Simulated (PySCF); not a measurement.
Identify the unknown among the candidates.

All candidates are C4H10O2Si2.

| technique | computed result |
| --- | --- |
| Rotational structure | rotational constants A, B, C: 2.242, 0.711, 0.645 GHz [GFN2-xTB] |
| Dipole | 1.45 D [PBE0/pcSseg-1] |
| 1H NMR | chemical shifts (computed TMS as zero) by class: 5.19 (3 H), 5.09 (2 H), 4.06 (2 H), 2.54 (2 H), 1.41 (1 H) ppm [GIAO PBE0/pcSseg-1] |
| 13C NMR | chemical shifts (computed TMS as zero) by class: 88.6 (1 C), 77.5 (1 C), 63.6 (1 C), 25.8 (1 C) ppm [GIAO PBE0/pcSseg-1] |
| NMR, other nuclei | isotropic shieldings of nuclei other than C and H, by class: 294 (1 O), 305 (1 O), 389 (1 Si), 394 (1 Si) ppm [GIAO PBE0/pcSseg-1] |

The electronic properties come from PySCF, for the isolated species, density fitting. Levels stand in brackets. Geometry: GFN2-xTB, one conformer, isolated molecule. Each NMR value is the plain mean over a class of atoms that symmetry, rotation or inversion makes alike.

Problem. Which candidate is it?
A. `C#CCCO[SiH2]O[SiH3]`
B. `C#CC[SiH2]O[SiH2]OC`
C. `COC1=C(C)O[SiH2][SiH2]1`
D. `C=C[Si@@H](O)C(=C)O[SiH3]`
E. `O=C([SiH2]O[SiH3])C1CC1`

Solution. A. It is `C#CCCO[SiH2]O[SiH3]`. Numbering: `[CH:1]#[C:2][CH2:3][CH2:4][O:5][SiH2:6][O:7][SiH3:8]`. Its formula, C4H10O2Si2, gives 2 degrees of unsaturation: 0 rings and 2 π bonds in the structure found. 4 carbons fall into 4 classes; from least to most shielded: alkyne carbon [C2] (88.6 ppm), terminal alkyne carbon [C1] (77.5 ppm), sp3 carbon bound to oxygen [C4] (63.6 ppm), propargylic carbon [C3] (25.8 ppm). Hydrogen classes from least to most shielded: 3 H on an oxygen-bound silicon, Si8 (5.19 ppm), 2 H on an oxygen-bound silicon, Si6 (5.09 ppm), 2 H on an sp3 carbon bound to oxygen, C4 (4.06 ppm), 2 H on a propargylic carbon, C3 (2.54 ppm, a mean of values up to 0.5 ppm apart in this geometry), 1 H on a terminal alkyne carbon, C1 (1.41 ppm). The other shieldings belong to: 294 ppm, silyl ether oxygen [O5]; 305 ppm, siloxane oxygen [O7]; 389 ppm, oxygen-bound silicon [Si6]; 394 ppm, oxygen-bound silicon [Si8]. The optimised geometry has point group C1 and is an asymmetric top.

The others, at the same levels:
- `C=C[Si@@H](O)C(=C)O[SiH3]` fails: its computed 13C shifts are 170.0 (1 C), 143.9 (1 C), 141.6 (1 C), 105.0 (1 C) ppm, 1H shifts are 6.50 (1 H), 6.39 (1 H), 6.15 (1 H), 5.26 (1 H), 5.05 (1 H), 4.95 (3 H), 4.73 (1 H), 2.10 (1 H) ppm and rotational constant A is 2.411 GHz (against 2.242 GHz).
- `C#CC[SiH2]O[SiH2]OC` fails: its computed 13C shifts are 85.4 (1 C), 74.2 (1 C), 50.5 (1 C), 8.0 (1 C) ppm, 1H shifts are 5.15 (2 H), 5.01 (2 H), 3.88 (3 H), 1.84 (2 H), 1.30 (1 H) ppm and rotational constant A is 2.011 GHz (against 2.242 GHz).
- `COC1=C(C)O[SiH2][SiH2]1` fails: its computed 13C shifts are 162.3 (1 C), 141.8 (1 C), 62.1 (1 C), 17.3 (1 C) ppm, 1H shifts are 5.31 (2 H), 4.67 (2 H), 3.95 (3 H), 1.94 (3 H) ppm and rotational constant A is 2.019 GHz (against 2.242 GHz).
- `O=C([SiH2]O[SiH3])C1CC1` fails: it has 3 carbon classes against 4; its computed 13C shifts are 252.5 (1 C), 28.0 (1 C), 17.1 (2 C) ppm, 1H shifts are 5.17 (3 H), 5.17 (2 H), 2.20 (1 H), 1.34 (2 H), 1.02 (2 H) ppm and rotational constant A is 3.125 GHz (against 2.242 GHz).

Each candidate is one conformer, not necessarily the lowest. Dipoles, sizes and rotational constants follow the conformer. The torsions of the flexible species, by atom-mapped SMILES:
- `[CH:1]#[C:2][CH2:3][CH2:4][O:5][SiH2:6][O:7][SiH3:8]`: C2–C3–C4–O5 68°, C3–C4–O5–Si6 -111°, C4–O5–Si6–O7 171°, O5–Si6–O7–Si8 -47°
- `[CH2:1]=[CH:2][Si@@H:3]([OH:4])[C:5](=[CH2:6])[O:7][SiH3:8]`: C1–C2–Si3–O4 0°, C2–Si3–C5–C6 70°, Si3–C5–O7–Si8 177°, H–O4–Si3–C2 111°
- `[CH:1]#[C:2][CH2:3][SiH2:4][O:5][SiH2:6][O:7][CH3:8]`: C2–C3–Si4–O5 60°, C3–Si4–O5–Si6 22°, Si4–O5–Si6–O7 50°, O5–Si6–O7–C8 177°
- `[CH3:1][O:2][C:3]1=[C:4]([CH3:5])[O:6][SiH2:7][SiH2:8]1`: C1–O2–C3–C4 163°
- `[O:1]=[C:2]([SiH2:3][O:4][SiH3:5])[CH:6]1[CH2:7][CH2:8]1`: O1–C2–Si3–O4 0°, C2–Si3–O4–Si5 0°, O1–C2–C6–C7 35°

Run times: 5 timed runs behind this (PBE0/pcSseg-1 NMR shielding; inputs of 18 atoms) took 36 to 83 s of wall time each (median 48 s), on one thread of Arm Neoverse N1 or Arm Neoverse V1. The hosts were shared with other jobs, which can slow a run.
